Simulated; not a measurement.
Compare A (`N[SiH2][AlH][S][SiH3]`) with its isomer B (`[SiH3][N]([SiH3])[AlH][SH]`).

Computed with an electronic-structure code on PBE0-D4/def2-TZVP structures; ΔE is electronic, products minus reactants. CCSD(T)/CBS adds triple-zeta CCSD(T) − MP2 to the extrapolated MP2 energy (def2 sets, frozen cores). Functionals use def2-TZVPP. One conformer a species, not always the lowest. Close contacts that the SMILES don't draw, and that count in the energies: H···Al 2.00 Å in `N[SiH2][AlH][S][SiH3]`.

Question: Which isomer does CCSD(T)/CBS put lower? Give the gap. (Estimate.)

Answer: Computed: B, by 99.9 kJ/mol.

Question: Give E(B) − E(A) in kJ/mol with CCSD(T)/def2-TZVPP, PBE-D4, r2SCAN-D4, HF/def2-TZVPP, B2PLYP, PBE0-D4, ωB97M-V. (Estimate.)

Answer: Computed: CCSD(T)/def2-TZVPP -104.9, PBE-D4 -64.3, r2SCAN-D4 -86.4, HF/def2-TZVPP -128.8, B2PLYP -106.2, PBE0-D4 -71.3, ωB97M-V -99.6. None reverses the order clearly.

Largest T1 diagnostic: 0.012.

From PBE to PBE0 (25 % exact exchange), in def2-TZVPP and without D4, E(B) − E(A) moves by −7.2 kJ/mol. In def2-TZVPP, CCSD(T) changes the Hartree–Fock value by +23.9 kJ/mol (the triples alone add +3.9 kJ/mol) and MP2 changes it by +19.6 kJ/mol.

Wall-clock times of runs on species here (13 atoms): PBE-D4/def2-TZVPP single point (2 runs), 1.6 to 2.4 s each; CCSD(T)/def2-TZVPP single point (2 runs), 3.1 to 3.4 min each. They ran on 4 threads of AMD EPYC 9R45 or Intel Xeon 6975P-C. The hosts were shared, so the times are rough. The program was a development build.
